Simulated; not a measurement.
Reactions of Cl2F2Si (`F[Si](F)(Cl)Cl`).

Calculated with an electronic-structure code (gas phase, PBE0-D4/def2-TZVP geometries, no zero-point term in ΔE). CBS: MP2 limit from def2 TZ/QZ plus the TZ coupled-cluster correction, frozen cores. Small cases extrapolate CCSD(T) itself. DFT in def2-TZVPP. B3LYP here is the variant with VWN-RPA as its local correlation; programs differ in this. No spin–orbit coupling; open shells (•) take unrestricted orbitals. Spin–orbit coupling would lower the free atoms: a little for Cl, F, Si. def2 core potentials past Kr. For Br, Sn outer-core shells are correlated without core-valence functions, so the limit isn't a true one: a few kJ/mol of doubt a bond, and 10 to 20 or more in all where bonds break to atoms. Scalar relativity is left out up to krypton. Each species was taken in one conformer, which may not be the lowest.

```json
{"reaction": "`F[Si](F)(Cl)Cl` + `O[SiH](O)[Si](F)(F)F` → `O[SiH](O)[Si](F)(Cl)Cl` + `F[Si](F)(F)F`", "B3LYP-D4 (eV)": "-0.09", "PBE-D4 (eV)": "-0.08", "CCSD(T)/CBS(def2) (eV)": "-0.12"}
{"reaction": "`F[Si](F)(Cl)Cl` → Cl₂ + `F[Si]F`", "B3LYP-D4 (eV)": "5.07", "PBE-D4 (eV)": "5.00", "CCSD(T)/CBS(def2) (eV)": "5.37"}
{"reaction": "`F[Si](F)(Cl)Cl` + H₂S → `F[Si](F)(S)Cl` + HCl", "B3LYP-D4 (eV)": "0.37", "PBE-D4 (eV)": "0.32", "CCSD(T)/CBS(def2) (eV)": "0.38"}
{"reaction": "`F[Si](F)(Cl)Cl` + `ClCCCCl` → `F[Si](Cl)(Cl)Cl` + `FCCCCl`", "B3LYP-D4 (eV)": "0.66", "PBE-D4 (eV)": "0.60", "CCSD(T)/CBS(def2) (eV)": "0.75"}
{"reaction": "`F[Si](F)(Cl)Cl` + `C=CCCS` → `F[Si](S)(Cl)Cl` + `C=CCCF`", "B3LYP-D4 (eV)": "1.09", "PBE-D4 (eV)": "1.01", "CCSD(T)/CBS(def2) (eV)": "1.21"}
{"reaction": "`F[Si](F)(Cl)Cl` + CH₃OH → `CO[Si](F)(Cl)Cl` + H–F", "B3LYP-D4 (eV)": "0.28", "PBE-D4 (eV)": "0.29", "CCSD(T)/CBS(def2) (eV)": "0.26"}
{"reaction": "`F[Si](F)(Cl)Cl` + HBr → `F[Si](F)(Cl)Br` + HCl", "B3LYP-D4 (eV)": "0.09", "PBE-D4 (eV)": "0.07", "CCSD(T)/CBS(def2) (eV)": "0.06"}
{"reaction": "`F[Si](F)(Cl)Cl` + `C[S][Sn][SH]` → `CS[Si](F)(Cl)Cl` + `[F][Sn][SH]`", "B3LYP-D4 (eV)": "0.77", "PBE-D4 (eV)": "0.68", "CCSD(T)/CBS(def2) (eV)": "0.85"}
{"reaction": "`F[Si](F)(Cl)Cl` → 2 Cl• + 2 F• + Si•", "B3LYP-D4 (eV)": "20.22", "PBE-D4 (eV)": "20.93", "CCSD(T)/CBS(def2) (eV)": "20.90"}
{"reaction": "`F[Si](F)(Cl)Cl` + `BCBN` → `N[Si](F)(F)Cl` + `BCBCl`", "B3LYP-D4 (eV)": "0.63", "PBE-D4 (eV)": "0.67", "CCSD(T)/CBS(def2) (eV)": "0.60"}
```

Largest T1 diagnostic: 0.016, for `[F][Sn][SH]`.

Extrapolated directly: `F[Si](F)(Cl)Cl` → Cl₂ + `F[Si]F`; `F[Si](F)(Cl)Cl` → 2 Cl• + 2 F• + Si•.

Wall-clock times of runs on species here (2 to 13 atoms): PBE-D4/def2-TZVPP single point (26 runs), 0.2 to 6 s each on 2 to 4 threads, plus one NVIDIA H100 GPU for 2 of the runs; B3LYP-D4/def2-TZVPP single point (26 runs), 0.25 to 8 s each on 2 to 4 threads, plus one NVIDIA H100 GPU for 2 of the runs; PBE0-D4/def2-TZVP relaxation (26 runs), 0.6 s to 1.9 min each on 2 to 4 threads, plus one NVIDIA H100 GPU for 4 of the runs; PBE0-D4/def2-TZVP vibrational analysis (19 runs), 1.2 s to 2.9 min each on 2 to 4 threads, plus one NVIDIA H100 GPU for one of the runs. They ran on various AMD EPYC, Arm Neoverse and Intel Xeon processors (where recorded). Some hosts and some GPUs were shared, so the times are rough. The program was a development build.
